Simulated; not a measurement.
Species: the hafnium ion Hf2+. Configuration: [Kr] 4d10 4f14 5s1 5p6 5d2 6p1 (not the ground configuration).

All-electron calculation, Dirac Kohn-Sham, RPBE, spin-unpolarised, spherical densities, finite nucleus; open shells are shared between the two j in proportion to 2j + 1; Fermi nuclear charge, rms radius 5.347 fm. Program: a radial shooting solver on a logarithmic mesh with Libxc functionals.

Energy parts (hartree):
part                       energy
total                 -15092.6054
kinetic                16875.3154
electron-nucleus      -37521.7185
Hartree                 5863.1475
exchange-correlation    -309.3498

Orbitals (lengths in bohr, moments of r in powers of bohr; <r^-3> diverges for s and p1/2):
orbital      occ.  eigenvalue (hartree)  <r^-3>      <r>       <r^4>      <r^2>
1s1/2           2             -2396.252       -  0.01899   6.625e-07  0.0004952
2s1/2           2             -410.2896       -  0.07977   0.0001002   0.007583
2p1/2           2             -391.9403       -  0.06612  0.00006068   0.005433
2p3/2           4             -348.1439   14850  0.07385  0.00008643   0.006639
3s1/2           2             -94.14895       -   0.2082    0.003731    0.04967
3p1/2           2             -86.00259       -   0.1981    0.003311    0.04570
3p3/2           4             -76.61601    3320   0.2124    0.004304    0.05236
3d3/2           4             -62.81549   571.3   0.1863    0.002954    0.04079
3d5/2           6             -60.76806   490.5   0.1908    0.003201    0.04263
4s1/2           2             -19.66598       -   0.4682     0.08935     0.2478
4p1/2           2             -16.32593       -   0.4747     0.09864     0.2568
4p3/2           4             -14.18069   758.9   0.5075      0.1287     0.2932
4d3/2           4              -8.68810   113.3   0.5285      0.1709     0.3242
4d5/2           6              -8.29513   95.33   0.5399      0.1861     0.3383
4f5/2           6              -1.51563   16.15   0.6609      0.7839     0.5579
4f7/2           8              -1.45086   15.39   0.6722      0.8505     0.5785
5s1/2           1              -3.28585       -    1.124       2.962      1.419
5p1/2           2              -2.32375       -    1.241       4.631      1.742
5p3/2           4              -2.02300   104.8    1.339       6.296      2.029
5d3/2         0.8              -0.79380   7.988    1.896       30.71      4.195
5d5/2         1.2              -0.76684   6.602    1.947       34.11      4.423
6p1/2    0.333333              -0.53464       -    3.399       247.2      12.95
6p3/2    0.666667              -0.49747   13.23    3.620       314.4      14.67

The highest occupied level is 6p3/2 at -13.537 eV. The electron density at the nucleus is 1.209e+06 e/bohr^3.

The calculation behind this took 0.18 s of wall time on one thread (processor not recorded).
